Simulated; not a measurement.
One change: `[CH3][In]([F])[I]` becomes `C[O][In]([CH3])[F]`.

PBE0-D4/def2-TZVP geometries, multiplicity 1. Each molecule was computed in one conformer, which needn't be the lowest.

Elements past krypton have def2 core potentials.

```csv
property,`[CH3][In]([F])[I]`
HOMO–LUMO gap (PBE/def2-TZVPP) / eV,3.95
LUMO energy (PBE/def2-TZVPP) / eV,-2.62
size of the dipole moment (PBE/def2-TZVPP) / D,3.46
HOMO–LUMO gap (B3LYP/def2-TZVPP) / eV,5.37
HOMO energy (ωB97M-V/def2-TZVPP) / eV,-9.84
LUMO energy (ωB97M-V/def2-TZVPP) / eV,0.02
```

What does the change do to each property? (Best estimate.)

The calculation gave: 
```csv
property,`C[O][In]([CH3])[F]`,shift
HOMO–LUMO gap (PBE/def2-TZVPP) / eV,3.93,-0.02
LUMO energy (PBE/def2-TZVPP) / eV,-2.11,0.51
size of the dipole moment (PBE/def2-TZVPP) / D,2.82,-0.64
HOMO–LUMO gap (B3LYP/def2-TZVPP) / eV,5.75,0.38
HOMO energy (ωB97M-V/def2-TZVPP) / eV,-9.94,-0.10
LUMO energy (ωB97M-V/def2-TZVPP) / eV,0.45,0.43
```

With PBE0 the HOMO rises by 0.18 eV and the LUMO rises by 0.56 eV, so the gap widens by about 0.38 eV. PBE moves the HOMO by 0.52 eV and ωB97M-V by -0.10 eV. Dipoles are sizes alone; their direction can turn.

B3LYP here is the variant with VWN-RPA as its local correlation; programs differ in this.

Spin–orbit coupling is left out; it splits and shifts lone-pair levels of the heavy atoms by tenths of an eV.

Positive LUMOs are unbound, so they and the gaps depend on the basis.

Wall-clock times of runs on species here (7 to 11 atoms): PBE0-D4/def2-TZVPP single point (2 runs), 2.7 to 3.1 s each; B97M-V/def2-TZVPP single point (2 runs), 9 to 11 s each; wB97M-V/def2-TZVPP single point (2 runs), 11 s each; PBE0-D4/def2-TZVP relaxation (2 runs), 29 to 54 s each; PBE0-D4/def2-TZVP vibrational analysis (2 runs), 1.7 to 2.9 min each. They ran on 4 threads of Arm Neoverse V2 (where recorded). Some hosts were shared, and the program was a development build.
